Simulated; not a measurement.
Reactions of `[SiH3]N=C[SeH]`.

Computed with an electronic-structure code on PBE0-D4/def2-TZVP structures; ΔE is electronic, products minus reactants. CCSD(T)/CBS is the MP2 limit (def2-TZVPP, def2-QZVPP) plus CCSD(T) − MP2 in def2-TZVPP, frozen cores. This one scheme is used for every species. Double bonds are as drawn, so ΔE can hold a change between cis and trans. Functionals use def2-TZVPP. B3LYP here is the variant with VWN-RPA as its local correlation; programs differ in this. def2 core potentials past Kr. For In, Se, Sn outer-core shells are correlated without core-valence functions, which leaves a few kJ/mol of doubt a bond. Scalar relativity is left out up to krypton. One conformer a species, not always the lowest.

```csv
reaction,CCSD(T)/CBS(def2) (kJ/mol)
`[SiH3]/N=C\[SeH]` + `[CH3][SnH2][O][AlH2]` → `[CH3][SnH2][SeH]` + `[AlH2][O]/C=N\[SiH3]`,-48
`[SiH3]/N=C\[SeH]` + `B1C[SiH2]1` → `[SiH3]C1B[SiH2]1` + `N=C[SeH]`,?
`[SiH3]/N=C\[SeH]` + `CC1CC1` → `[SiH3]C1CC1` + `C/N=C/[SeH]`,67
`[SiH3]/N=C\[SeH]` + `C=[N][AlH][SiH3]` → `C=[N][Al]([SiH3])[SiH3]` + `N=C[SeH]`,?
`[SiH3]/N=C\[SeH]` + `C=N` → `C=N/C=N/[SiH3]` + H₂Se,-10
`[SiH3]/N=C\[SeH]` + `[OH][In]([OH])[Cl]` → `[OH][In]([Cl])[O][SiH3]` + `N=C[SeH]`,-55
`[SiH3]/N=C\[SeH]` + `O[SiH](F)F` → `F[SiH](F)O[SiH3]` + `N=C[SeH]`,-58
`[SiH3]/N=C\[SeH]` + `O=CO` → `O=CO[SiH3]` + `N=C[SeH]`,-34
`[SiH3]/N=C\[SeH]` + `[OH][Al]([OH])[SH]` → `[OH][Al]([OH])[SeH]` + `[SiH3]/N=C\S`,-5
`[SiH3]/N=C\[SeH]` + `CBBF` → `FBB[SiH3]` + `C/N=C/[SeH]`,?
```

(1) Fill in the missing values. (An estimate is asked.)

Largest T1 diagnostic: 0.016, for `O=CO`.

## Answers

(1) Computed: `[SiH3]/N=C\[SeH]` + `B1C[SiH2]1` → `[SiH3]C1B[SiH2]1` + `N=C[SeH]`: +16.5 kJ/mol; `[SiH3]/N=C\[SeH]` + `C=[N][AlH][SiH3]` → `C=[N][Al]([SiH3])[SiH3]` + `N=C[SeH]`: +32.9 kJ/mol; `[SiH3]/N=C\[SeH]` + `CBBF` → `FBB[SiH3]` + `C/N=C/[SeH]`: +116.9 kJ/mol.

Wall-clock times of runs on species here (3 to 13 atoms): PBE0-D4/def2-TZVPP single point (26 runs), 0.56 to 6.5 s each on 2 to 4 threads; CCSD(T)/def2-QZVPP single point (5 runs), 7.5 s to 8 min each on 2 threads, plus one NVIDIA H100 GPU for 2 of the runs; PBE0-D4/def2-TZVP relaxation (26 runs), 3.7 s to 7.6 min each on 2 to 4 threads; PBE0-D4/def2-TZVP vibrational analysis (19 runs), 4.5 s to 4.7 min each on 2 to 4 threads. They ran on various AMD EPYC, Arm Neoverse and Intel Xeon processors (where recorded). Some hosts and some GPUs were shared with other jobs. The program was a development build.
